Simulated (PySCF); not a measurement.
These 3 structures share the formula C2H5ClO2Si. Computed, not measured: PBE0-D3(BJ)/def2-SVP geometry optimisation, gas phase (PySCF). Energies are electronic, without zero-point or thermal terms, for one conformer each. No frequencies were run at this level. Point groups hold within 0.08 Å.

**Question.** Order them by energy at this level, lowest first, and give relative energies in kJ/mol.
A. `[OH:1][Si@@H:2]1[O:3][CH2:4][C@H:5]1[Cl:6]` with H–O1–Si2–O3 42°
B. `[CH3:1][C:2](=[O:3])[O:4][SiH2:5][Cl:6]` with C1–C2–O4–Si5 180°, C2–O4–Si5–Cl6 180°
C. `[OH:1][Si@@H:2]1[O:3][CH2:4][C@@H:5]1[Cl:6]` with H–O1–Si2–O3 66°

**Answer.** B (0.0), C (128.8), A (134.2).

As drawn, the lowest has a C=O bond and a C(=O)–O unit, which the highest lacks; the highest has a four-membered ring, an O–H bond and an Si–C bond, which the lowest lacks. Neighbours about 10 kJ/mol apart or less (O[Si@@H]1OC[C@@H]1Cl and O[Si@@H]1OC[C@H]1Cl) can change places with a better method, another conformer or zero-point energy. O[Si@@H]1OC[C@@H]1Cl and O[Si@@H]1OC[C@H]1Cl are stereoisomers, 5.4 kJ/mol apart in the conformers taken.

```csv
SMILES,E (Eh),E rel (kJ/mol),dipole (D),point group,"A, B, C (MHz)"
CC(=O)O[SiH2]Cl,-978.54144,0.0,1.58,Cs,"6772, 1114, 974.2"
O[Si@@H]1OC[C@@H]1Cl,-978.49240,128.8,1.65,C1,"3352, 2099, 1481"
O[Si@@H]1OC[C@H]1Cl,-978.49033,134.2,2.27,C1,"4222, 1560, 1263"
```

Run times: 3 timed runs behind this (PBE0-D3(BJ)/def2-SVP geometry optimisation; inputs of 11 atoms) took 20 to 60 s of wall time each, on one thread of various Arm Neoverse and Intel Xeon processors. The hosts were shared, so the times are rough.
